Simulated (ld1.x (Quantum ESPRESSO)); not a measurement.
## actinium (Ac): ultrasoft pseudisation with PBE, scalar-relativistic reference atom.

| Item | Value |
| --- | --- |
| Element | Ac |
| Generator | ld1.x (Quantum ESPRESSO) 7.5 |
| Type | ultrasoft |
| Functional | PBE |
| Relativity | scalar-relativistic |
| Frozen core | [Rn] |
| Valence charge | 3 |
| Reference configuration | 6d1 7s2 7p0 |
| Partial waves | 7s (bound): rcut 2.95, rcutus 3.15 bohr; 7s channel at 1.5 Ry: rcut 2.95, rcutus 3.15 bohr; 7p (bound, empty): rcut 2.60, rcutus 3.65 bohr; 7p channel at 5.3 Ry: rcut 2.60, rcutus 3.65 bohr; 6d (bound): rc 1.25 bohr; 6d channel at 4.75 Ry: rc 1.25 bohr; 5f channel at 0.25 Ry: rcut 2.05, rcutus 2.75 bohr; 5f channel at 0.85 Ry: rcut 2.05, rcutus 2.75 bohr |
| Local potential | all-electron potential smoothed inside 1.60 bohr (lloc = -1) |
| Core correction | none |
| Augmentation charge | PSQ, inside the norm-conserving radii |

Problem. Is a potential produced?

Solution. No. ld1.x (Quantum ESPRESSO) 7.5 stopped with "chargeps: negative rho": the pseudo-density turned negative during the self-consistent test, most likely because a state had been found with a wrong node count and its wave set to zero before. Before that it printed "Warning: n=3, l=2 expected 0 nodes, found 2".

Cost: the run behind this lasted 0.89 s of wall time on one thread (processor not recorded).
